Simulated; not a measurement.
`O[SiH](O)C[SiH](F)F` → `OC[SiH](F)F` + `O[SiH]`  (silylene formation by 1,1-elimination)

Program: an electronic-structure code. Geometries: PBE0-D4/def2-TZVP. ΔE: electronic, gas phase. CBS: MP2 limit from def2 TZ/QZ plus the TZ coupled-cluster correction, frozen cores. This one scheme is used for every species. DFT in def2-TZVPP. B3LYP here is the variant with VWN-RPA as its local correlation; programs differ in this. Each species was taken in one conformer, which may not be the lowest.

`O[SiH](O)C[SiH](F)F`:

```xyz
13

O     1.320   -0.912   -1.507
Si   -0.265   -0.567   -1.283
O    -1.143   -1.777   -0.616
C    -0.408    0.962   -0.194
Si    0.281    0.730    1.486
F     1.813    0.291    1.355
F    -0.460   -0.506    2.177
H     1.916   -0.849   -0.759
H    -0.825   -0.361   -2.630
H    -1.101   -1.908    0.334
H    -1.465    1.238   -0.108
H     0.114    1.794   -0.680
H     0.223    1.866    2.425
```

`OC[SiH](F)F`:

Z-matrix (Å, degrees):
```
C
Si 1 1.867
O 1 1.419 2 112.4
H 1 1.094 2 109.6 3 -118.6
H 1 1.101 2 109.8 3 125.3
F 2 1.594 1 106.5 3 -48.2
F 2 1.586 1 111.2 3 67.8
H 2 1.478 1 115.2 3 -168.7
H 3 0.961 1 108.8 2 54.8
```

`O[SiH]`:

Cartesian coordinates in Å:
```
O 0.277 0.681 0.252
Si -0.375 -0.596 -0.580
H 0.312 1.500 -0.250
H -0.213 -1.585 0.578
```

| level | ΔE (eV) | difference from CCSD(T)/CBS |
| --- | --- | --- |
| PBE-D4 | 4.35 | -0.24 |
| r2SCAN-D4 | 4.74 | 0.15 |
| PBE0-D4 | 4.58 | -0.01 |
| B3LYP-D4 | 4.43 | -0.16 |
| ωB97X-V | 4.59 | 0.00 |
| PBE | 4.22 | -0.37 |
| B3LYP | 4.21 | -0.38 |
| HF/def2-TZVPP | 4.42 | -0.17 |
| MP2/def2-TZVPP | 4.78 | 0.19 |
| SCS-MP2/def2-TZVPP | 4.58 | -0.01 |
| CCSD(T)/def2-TZVPP | 4.50 | -0.09 |
| MP2/def2-QZVPP | 4.83 | 0.24 |
| SCS-MP2/def2-QZVPP | 4.63 | 0.04 |
| HF/CBS(def2) | 4.42 | -0.17 |
| MP2/CBS(def2) | 4.86 | 0.27 |
| CCSD/CBS(def2) | 4.57 | -0.02 |
| CCSD(T)/CBS | 4.59 | 0 |

Largest T1 diagnostic among the species: 0.016.

The D4 term adds +0.22 eV with B3LYP and +0.12 eV with PBE0; it sums over pairs of atoms, weighted by their polarisabilities, and B3LYP, whose exchange is more repulsive, gets the larger term. In def2-TZVPP, CCSD(T) changes the Hartree–Fock value by +0.09 eV (the triples alone add +0.02 eV) and MP2 changes it by +0.36 eV.

CCSD(T)/CBS has its own doubt, a few kJ/mol and more with outer-core shells, so smaller differences from it don't rank the levels.

Wall-clock times of runs on species here (4 to 13 atoms): PBE-D4/def2-TZVPP single point (3 runs), 0.4 to 4.2 s each on 2 to 4 threads, plus one NVIDIA H100 GPU for one of the runs; r2SCAN-D4/def2-TZVPP single point (3 runs), 0.8 to 2.9 s each on 2 to 4 threads, plus one NVIDIA H100 GPU for one of the runs; PBE0-D4/def2-TZVP vibrational analysis, 6 s on 4 threads; PBE0-D4/def2-TZVP relaxation (3 runs), 2.1 to 49 s each on 2 to 4 threads, plus one NVIDIA H100 GPU for one of the runs. They ran on AMD EPYC 7R13 or Arm Neoverse V2. The hosts and some GPUs were shared, and the program was a development build.
